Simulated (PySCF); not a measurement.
Method: PySCF 2.14.0, delta-SCF UKS SCAN, pcX-2 on the ionised atom, pcseg-1 elsewhere, spin-free X2C. Geometries: GFN2-xTB; isolated species, one conformer each. Values against the vacuum level.

Task: Rank by computed C 1s binding energy, lowest first.
A. C5 in `[CH2:1]=[C:2]([F:3])[CH+:4][CH3:5]`
B. C2 in `[CH3:1][c:2]1[nH:3][cH:4][cH:5][p:6]1`
C. C5 in `[CH3:1]/[C:2]([O-:3])=[C:4](\[CH3:5])[F:6]`
D. C5 in `[CH3:1]/[CH:2]=[C:3](\[F:4])[C:5](=[O:6])[Cl:7]`

Result: C (286.30 eV), B (290.68 eV), D (294.88 eV), A (296.83 eV).

The highest is bonded to C and 3 H in a species of charge +1, the lowest to C and 3 H in a species of charge -1; the range is 10.53 eV.

Task: Rank by computed F 1s binding energy, lowest first.
A. Fluorine in `C/C([O-])=C(\C)F`
B. Fluorine in `C/C=C(\F)C(=O)Cl`
C. Fluorine in `C=C(F)[CH+]C`
D. Fluorine in `[Si@@H](F)(P)[SiH2]P`

Result: A (686.34 eV), D (691.94 eV), B (693.53 eV), C (698.83 eV).

From the lowest up, the atoms are bonded to: C in a species of charge -1 (686.34); Si (691.94); C (693.53); C in a species of charge +1 (698.83).

The basis sets have no added diffuse functions, a weakness for anions.

Time and hardware: 5 timed runs behind this (inputs of 11 to 12 atoms) needed 35 s to 4.4 min of wall time each (median 58 s), on one thread of Arm Neoverse V1 or Intel Xeon Platinum 8488C (where recorded). Some hosts were shared, so the times are rough.
